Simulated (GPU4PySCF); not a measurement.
Zr(Cp)2(Me)2 (C12H16Zr), SMILES [CH3][Zr+2][CH3].c1cc[cH-]c1.c1cc[cH-]c1 (of its parts, which are bonded in the computed structure), neutral, multiplicity 1.

Coordinates come from a PBE-D3(BJ)/def2-TZVP optimisation. The multiplicity is an assumed one; no other spin state was optimised. The isomer is the one that the SMILES or the coordinates give; other isomers of the formula were not compared. The def2 effective core potentials stand for the cores of Zr; spin–orbit coupling is left out.

All values below come from PBE-D3(BJ)/def2-TZVP in GPU4PySCF.

Frequencies are harmonic and unscaled.

Estimate the vibrational spectrum. (The exact figures need the calculation; the answer reports its results.)


```csv
mode,ν (cm⁻¹),IR (km/mol),moving atoms (share of kinetic energy)
1,20,0.0,"C 77 %, H 23 %"
2,49,0.3,"C 76 %, H 22 %"
3,127,1.0,"C 70 %, H 30 %"
4,133,0.2,"C 61 %, Zr 27 %, H 12 %"
5,140,0.0,"C 52 %, Zr 32 %, H 16 %"
6,159,0.0,"H 85 %, C 15 %"
7,168,0.1,"H 86 %, C 13 %"
8,202,0.0,"C 59 %, H 41 %"
9,208,0.1,"C 64 %, H 35 %"
10,239,0.3,"C 78 %, H 22 %"
11,241,3.8,"C 83 %, H 15 %"
12,279,0.0,"C 79 %, H 21 %"
13,288,2.5,"C 74 %, H 17 %, Zr 9 %"
14,299,0.5,"C 65 %, Zr 21 %, H 13 %"
15,330,20.2,"Zr 56 %, C 30 %, H 14 %"
16,414,16.1,"H 57 %, C 37 %"
17,455,30.7,"C 68 %, H 19 %, Zr 13 %"
18,480,10.8,"H 80 %, C 20 %"
19,484,19.2,"H 47 %, C 40 %, Zr 13 %"
20,586,0.0,"H 66 %, C 34 %"
21,595,0.9,"C 55 %, H 44 %"
22,605,0.0,"C 66 %, H 34 %"
23,606,0.0,"C 86 %, H 14 %"
24,609,0.1,"C 83 %, H 17 %"
25,618,2.7,"H 54 %, C 44 %"
26,776,106.5,"H 81 %, C 18 %"
27,779,0.1,"H 78 %, C 22 %"
28,785,162.4,"H 84 %, C 16 %"
29,785,5.1,"H 79 %, C 21 %"
30,787,27.8,"H 86 %, C 14 %"
31,794,19.8,"H 82 %, C 18 %"
32,828,0.0,"C 85 %, H 15 %"
33,829,0.0,"C 86 %, H 14 %"
34,830,0.0,"C 85 %, H 15 %"
35,833,1.2,"C 82 %, H 18 %"
36,866,0.0,"H 85 %, C 15 %"
37,877,0.2,"H 83 %, C 17 %"
38,882,0.2,"H 83 %, C 17 %"
39,884,0.0,"H 82 %, C 18 %"
40,1005,3.7,"H 69 %, C 31 %"
41,1008,0.0,"H 70 %, C 30 %"
42,1009,20.2,"H 68 %, C 31 %"
43,1011,20.3,"H 70 %, C 30 %"
44,1050,0.0,"H 83 %, C 17 %"
45,1055,0.0,"H 84 %, C 16 %"
46,1058,0.5,"H 83 %, C 17 %"
47,1058,0.7,"H 84 %, C 16 %"
48,1109,15.1,"H 81 %, C 19 %"
49,1115,6.8,"H 81 %, C 19 %"
50,1130,0.0,"C 90 %, H 10 %"
51,1130,0.6,"C 89 %, H 11 %"
52,1242,0.0,"H 77 %, C 23 %"
53,1244,0.0,"H 77 %, C 23 %"
54,1367,0.1,"C 88 %, H 12 %"
55,1367,0.7,"C 90 %, H 10 %"
56,1370,0.9,"C 90 %, H 10 %"
57,1371,0.4,"C 90 %, H 10 %"
58,1384,8.2,H 94 %
59,1388,0.0,"H 92 %, C 8 %"
60,1390,3.0,H 94 %
61,1393,8.3,H 94 %
62,1430,0.8,"C 68 %, H 32 %"
63,1431,1.0,"C 68 %, H 32 %"
64,1432,0.2,"C 69 %, H 31 %"
65,1432,5.0,"C 69 %, H 31 %"
66,2937,10.6,H 97 %
67,2938,20.4,H 97 %
68,3017,0.2,"H 91 %, C 9 %"
69,3019,50.2,"H 91 %, C 9 %"
70,3023,9.9,"H 91 %, C 9 %"
71,3023,13.2,"H 91 %, C 9 %"
72,3159,0.0,"H 92 %, C 8 %"
73,3161,0.2,"H 92 %, C 8 %"
74,3161,0.0,"H 92 %, C 8 %"
75,3163,0.1,H 92 %
76,3173,1.7,"H 91 %, C 9 %"
77,3176,3.1,"H 91 %, C 9 %"
78,3181,0.0,"H 91 %, C 9 %"
79,3181,3.6,"H 91 %, C 9 %"
80,3189,0.1,"H 90 %, C 10 %"
81,3190,0.1,"H 90 %, C 10 %"
```
